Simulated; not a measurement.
Start from `CC[SiH2][AlH2]` and change one atom or group to get `[AlH2][SiH2][CH2][SnH3]`.

PBE0-D4/def2-TZVP geometries, multiplicity 1. Each molecule was computed in one conformer, which needn't be the lowest.

Elements past krypton have def2 core potentials.

| property | `CC[SiH2][AlH2]` |
| --- | --- |
| size of the dipole moment (PBE/def2-TZVPP) / D | 1.00 |
| LUMO energy (PBE0/def2-TZVPP) / eV | -1.96 |
| size of the dipole moment (B3LYP/def2-TZVPP) / D | 0.93 |
| HOMO energy (B3LYP/def2-TZVPP) / eV | -7.06 |
| HOMO energy (PBE/def2-TZVPP) / eV | -6.17 |
| LUMO energy (B3LYP/def2-TZVPP) / eV | -2.15 |

Q: Give the same properties after the change, and the shifts. (Best estimate.)

A: the program gave:
| property | `[AlH2][SiH2][CH2][SnH3]` | shift |
| --- | --- | --- |
| size of the dipole moment (PBE/def2-TZVPP) / D | 2.88 | 1.88 |
| LUMO energy (PBE0/def2-TZVPP) / eV | -1.30 | 0.66 |
| size of the dipole moment (B3LYP/def2-TZVPP) / D | 2.86 | 1.93 |
| HOMO energy (B3LYP/def2-TZVPP) / eV | -6.79 | 0.27 |
| HOMO energy (PBE/def2-TZVPP) / eV | -5.92 | 0.25 |
| LUMO energy (B3LYP/def2-TZVPP) / eV | -1.47 | 0.68 |

With PBE0 the HOMO rises by 0.28 eV and the LUMO rises by 0.66 eV, so the gap widens by about 0.38 eV. PBE moves the HOMO by 0.25 eV and ωB97M-V by 0.27 eV. Dipoles are sizes alone; their direction can turn.

B3LYP here is the variant with VWN-RPA as its local correlation; programs differ in this.

Positive LUMOs are unbound, so they and the gaps depend on the basis.

Wall-clock times of runs on species here (13 atoms): PBE0-D4/def2-TZVPP single point (2 runs), 3.4 to 3.5 s each; wB97M-V/def2-TZVPP single point (2 runs), 13 s each; PBE0-D4/def2-TZVP relaxation (2 runs), 24 to 33 s each. They ran on 4 threads of Arm Neoverse V1 or Intel Xeon at 2.6 GHz. The hosts were shared with other jobs. The program was a development build.
